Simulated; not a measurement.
WSMe4 (C₄H₁₂SW). Charge 0, multiplicity 3. Geometry PBE0-D4/def2-SVP, that of the neutral singlet; atoms count from 1.

```xyz
18

W     0.331    0.023    0.584
S     1.381    0.093    2.438
C     1.597   -0.612   -1.019
H     2.453    0.076   -1.111
H     1.055   -0.638   -1.978
H     1.998   -1.616   -0.806
C     0.439    1.887   -0.460
H    -0.112    1.850   -1.413
H     1.491    2.143   -0.663
H     0.016    2.688    0.168
C    -1.716    0.604    0.810
H    -1.772    1.630    1.206
H    -2.213   -0.061    1.535
H    -2.259    0.559   -0.148
C    -0.557   -1.895    0.250
H    -1.263   -2.127    1.063
H     0.224   -2.672    0.254
H    -1.094   -1.931   -0.712
```

In the def2 sets W takes a core potential; there is no spin–orbit coupling. At PBE0-D4/def2-TZVP a singlet of charge 0 lies 2.11 eV below the triplet at the same geometry.

**Question.** Estimate the Mulliken populations from the PBE0/def2-TZVP orbitals of the program.

**Answer.** 
```tsv
atom	charge (e)	spin (α − β)	d electrons
W1	0.87	0.99	4.10
S2	-0.32	0.43	–
C3	-0.60	0.12	–
H4	0.15	0.02	–
H5	0.16	0.00	–
H6	0.15	0.01	–
C7	-0.60	0.12	–
H8	0.16	0.00	–
H9	0.15	0.02	–
H10	0.15	0.01	–
C11	-0.60	0.12	–
H12	0.15	0.01	–
H13	0.15	0.02	–
H14	0.16	0.00	–
C15	-0.60	0.12	–
H16	0.15	0.02	–
H17	0.15	0.01	–
H18	0.16	0.00	–
```
Mulliken values depend strongly on the basis.

**Question.** Where does the spin sit?

**Answer.** Summed by element: W 0.99, S 0.43, C 0.47, H 0.11, of 2 unpaired in all. Largest on single atoms: W1 0.99, S2 0.43, C3 0.12.

**Question.** And the Mayer bond orders between heavy atoms (over 0.3)?

**Answer.** W1–S2 1.89 (2.13 Å); W1–C3 0.86 (2.14 Å); W1–C7 0.86 (2.14 Å); W1–C11 0.86 (2.14 Å); W1–C15 0.86 (2.14 Å).
